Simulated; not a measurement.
Nudged elastic band run: F$_{2}$GeH$_{2}$

Input:

```yaml
crystal:
  periodic: [false, false, false]
  atoms:
    - { symbol: Ge, position_ang: [0.201157, -0.060403, 0.242724] }
    - { symbol: H, position_ang: [0.210553, 0.064454, 1.767296] }
    - { symbol: F, position_ang: [1.850966, -0.0103, -0.306733] }
    - { symbol: F, position_ang: [-0.532996, 1.379106, -0.403763] }
    - { symbol: H, position_ang: [-0.474979, -1.266758, -0.411624] }
basis:
  gaussian: { orbitals: def2-mTZVP }
hamiltonian:
  xc: b3lyp
  dispersion: d4
neb:
  order_check: false
  images: 9
  f_tol: 0.05
  max_iterations: 6
  final_atoms:
    - { symbol: Ge, position_ang: [-0.75190466, -0.63070593, 0.55993899] }
    - { symbol: H, position_ang: [1.27138503, 0.79807789, 0.41280365] }
    - { symbol: F, position_ang: [1.61944333, -0.02742423, 0.72828355] }
    - { symbol: F, position_ang: [-0.4874533, 1.12792797, 0.10327298] }
    - { symbol: H, position_ang: [-0.39676939, -1.1617767, -0.91639917] }
  initial_path:
    images:
      - { positions_ang: [[0.201157, -0.060403, 0.242724], [0.210553, 0.064454, 1.767296], [1.850966, -0.0103, -0.306733], [-0.532996, 1.379106, -0.403763], [-0.474979, -1.266758, -0.411624]] }
      - { positions_ang: [[0.16085781, -0.04838137, 0.19428235], [0.36188057, 0.05181426, 1.70557183], [1.84318634, -0.00795719, -0.14533112], [-0.58516693, 1.37721994, -0.43461593], [-0.5260568, -1.26659664, -0.43200714]] }
      - { positions_ang: [[0.12055862, -0.03635973, 0.14584071], [0.51320815, 0.03917451, 1.64384767], [1.83540669, -0.00561439, 0.01607076], [-0.63733785, 1.37533389, -0.46546886], [-0.57713461, -1.26643528, -0.45239027]] }
      - { positions_ang: [[0.08025943, -0.0243381, 0.09739906], [0.66453572, 0.02653477, 1.5821235], [1.82762703, -0.00327158, 0.17747263], [-0.68950878, 1.37344783, -0.49632179], [-0.62821241, -1.26627392, -0.47277341]] }
      - { positions_ang: [[0.03996025, -0.01231647, 0.04895742], [0.8158633, 0.01389503, 1.52039933], [1.81984738, -0.00092878, 0.33887451], [-0.7416797, 1.37156177, -0.52717471], [-0.67929022, -1.26611255, -0.49315655]] }
      - { positions_ang: [[-0.00033894, -0.00029484, 0.00051577], [0.96719087, 0.00125529, 1.45867517], [1.81206772, 0.00141403, 0.50027639], [-0.79385063, 1.36967572, -0.55802764], [-0.73036802, -1.26595119, -0.51353969]] }
      - { positions_ang: [[-0.15065209, -0.12637706, 0.11240042], [1.0280297, 0.16061981, 1.24950086], [1.77354284, -0.00435362, 0.54587782], [-0.73257117, 1.32132617, -0.42576752], [-0.6636483, -1.24511629, -0.59411158]] }
      - { positions_ang: [[-0.30096523, -0.25245927, 0.22428506], [1.08886853, 0.31998433, 1.04032656], [1.73501797, -0.01012127, 0.59147926], [-0.6712917, 1.27297662, -0.29350739], [-0.59692857, -1.2242814, -0.67468348]] }
      - { positions_ang: [[-0.45127837, -0.37854149, 0.3361697], [1.14970737, 0.47934885, 0.83115226], [1.69649309, -0.01588892, 0.63708069], [-0.61001223, 1.22462707, -0.16124727], [-0.53020885, -1.2034465, -0.75525538]] }
      - { positions_ang: [[-0.60159152, -0.50462371, 0.44805435], [1.2105462, 0.63871337, 0.62197796], [1.65796821, -0.02165658, 0.68268212], [-0.54873277, 1.17627752, -0.02898715], [-0.46348912, -1.1826116, -0.83582728]] }
      - { positions_ang: [[-0.75190466, -0.63070593, 0.55993899], [1.27138503, 0.79807789, 0.41280365], [1.61944333, -0.02742423, 0.72828355], [-0.4874533, 1.12792797, 0.10327298], [-0.39676939, -1.1617767, -0.91639917]] }
```

Run as:

```bash
$ dft run input.yaml --threads 1 --pin off --max-ram 2048MiB --backend cpu --events-out ev --progress --plain --runs-dir out
```

Output, in part (warnings, iteration lines):

```
NEB end point (image 0): max|allowed force component| = 1.885e-2 eV/Å (the criterion of neb.relax_end_points is 1.000e-2)
NEB end point (image 10): max|allowed force component| = 5.274e-3 eV/Å (the criterion of neb.relax_end_points is 1.000e-2)
NEB iter   1: max|band force component| = 1.474e1 eV/Å  barrier→ = 4.5991 eV  barrier← = 3.2179 eV  Δτ_max = 0.1945 Å  (282 SCF iters)
NEB iter   2: max|band force component| = 2.121e0 eV/Å  barrier→ = 2.8383 eV  barrier← = 1.4571 eV  Δτ_max = 0.1968 Å  (271 SCF iters)
NEB iter   3: max|band force component| = 1.752e0 eV/Å  barrier→ = 2.5843 eV  barrier← = 1.2032 eV  Δτ_max = 0.1989 Å  (252 SCF iters)
NEB iter   4: max|band force component| = 3.638e0 eV/Å  barrier→ = 2.7390 eV  barrier← = 1.3579 eV  Δτ_max = 0.0985 Å  (270 SCF iters)
NEB iter   5: max|band force component| = 1.318e0 eV/Å  barrier→ = 2.7238 eV  barrier← = 1.3427 eV  Δτ_max = 0.2000 Å  (255 SCF iters)
NEB iter   6: max|band force component| = 2.496e1 eV/Å  barrier→ = 4.3172 eV  barrier← = 2.9360 eV  Δτ_max = 0.0991 Å  (271 SCF iters)
Error: NEB band did not converge after 6 iterations: max|band force component| = 2.50e1 eV/Å (threshold 5.0e-2); raise `neb.max_iterations` in a new run, which can start from the last band evaluated (`neb.initial_path`, with `crystal.atoms` and `neb.final_atoms` set to its first and last images), …
```

It did not converge within its limit. The band didn't meet its force threshold, so its energies are provisional: the largest band force was still 24.96 eV/Å, and over the last iterations the top moved between 2.72 and 4.32 eV. The orbitals stay closed-shell, which can raise the energy where a bond breaks towards radicals; this wasn't checked here.

Final band (atoms are numbered from 1 in the order of the input):

```csv
image,path coordinate (Å),energy (eV),Ge1–H2 (Å),Ge1–F3 (Å),H2–F3 (Å)
0,0.00,0.00,1.53,1.74,2.65
1,0.37,0.24,1.52,1.73,2.30
2,0.74,1.12,1.52,1.75,1.89
3,1.11,2.45,1.55,1.84,1.48
4,1.47,2.57,1.71,2.01,1.08
5,1.84,4.32,2.03,2.21,0.72
6,2.25,1.72,2.40,2.36,0.94
7,2.66,1.60,2.76,2.48,0.92
8,3.07,1.52,2.87,2.52,0.94
9,3.48,1.44,2.75,2.51,0.94
10,3.89,1.38,2.48,2.45,0.95
```

Time of the run: 110 s on 1 thread of AMD EPYC 7R43 64-Core Processor (Zen 3), on a shared host, peak memory 0.16 GiB.
